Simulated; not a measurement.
Reactions of `OC[SiH](F)S`.

Calculated with an electronic-structure code (gas phase, PBE0-D4/def2-TZVP geometries, no zero-point term in ΔE). CBS: MP2 limit from def2 TZ/QZ plus the TZ coupled-cluster correction, frozen cores. This one scheme is used for every species. Elements past krypton have def2 core potentials. For Ge, I, Se outer-core shells are correlated without core-valence functions, which leaves a few kJ/mol of doubt a bond. Scalar relativity is left out up to krypton. One conformer a species, not always the lowest.

```json
{"reaction": "`OC[SiH](F)S` + `OC[SiH2][SeH]` → `OC[SiH](O)F` + `SC[SiH2][SeH]`", "CCSD(T)/CBS(def2) (kJ/mol)": "?"}
{"reaction": "`OC[SiH](F)S` + CH₄ → `C[SiH](S)CO` + H–F", "CCSD(T)/CBS(def2) (kJ/mol)": "140"}
{"reaction": "`OC[SiH](F)S` + H–F → `OC[SiH](F)F` + H₂S", "CCSD(T)/CBS(def2) (kJ/mol)": "-79"}
{"reaction": "`OC[SiH](F)S` + `O[SiH]1[SiH2][SiH2]1` → `O[SiH](F)S` + `OC[SiH]1[SiH2][SiH2]1`", "CCSD(T)/CBS(def2) (kJ/mol)": "-35"}
{"reaction": "`OC[SiH](F)S` + H–F → `FC[SiH](F)S` + H₂O", "CCSD(T)/CBS(def2) (kJ/mol)": "6"}
{"reaction": "`OC[SiH](F)S` → `OCS` + `F[SiH]`", "CCSD(T)/CBS(def2) (kJ/mol)": "309"}
{"reaction": "`OC[SiH](F)S` → `OC(F)S[SiH3]`", "CCSD(T)/CBS(def2) (kJ/mol)": "218"}
{"reaction": "`OC[SiH](F)S` + `C=C(C)I` → `F[SiH](S)I` + `C=C(C)CO`", "CCSD(T)/CBS(def2) (kJ/mol)": "?"}
{"reaction": "`OC[SiH](F)S` + H₂O → `O[SiH](F)S` + CH₃OH", "CCSD(T)/CBS(def2) (kJ/mol)": "?"}
{"reaction": "`OC[SiH](F)S` + `[OH][GeH2][CH2]Cl` → `OC[SiH](O)S` + `[F][GeH2][CH2]Cl`", "CCSD(T)/CBS(def2) (kJ/mol)": "15"}
```

**Question.** Fill in the missing values. (Estimate.)

**Answer.** The calculation gave: `OC[SiH](F)S` + `OC[SiH2][SeH]` → `OC[SiH](O)F` + `SC[SiH2][SeH]`: -104.4 kJ/mol; `OC[SiH](F)S` + `C=C(C)I` → `F[SiH](S)I` + `C=C(C)CO`: -110.9 kJ/mol; `OC[SiH](F)S` + H₂O → `O[SiH](F)S` + CH₃OH: -118.6 kJ/mol.

Largest T1 diagnostic: 0.015, for `F[SiH]`.

Wall times of runs on species here (2 to 13 atoms): PBE0-D4/def2-TZVP relaxation (24 runs), 0.6 to 61 s each; PBE0-D4/def2-TZVP vibrational analysis (17 runs), 0.8 s to 4.2 min each. They ran on 2 to 4 threads of various Arm Neoverse and Intel Xeon processors (where recorded). Some hosts were shared, and the program was a development build.
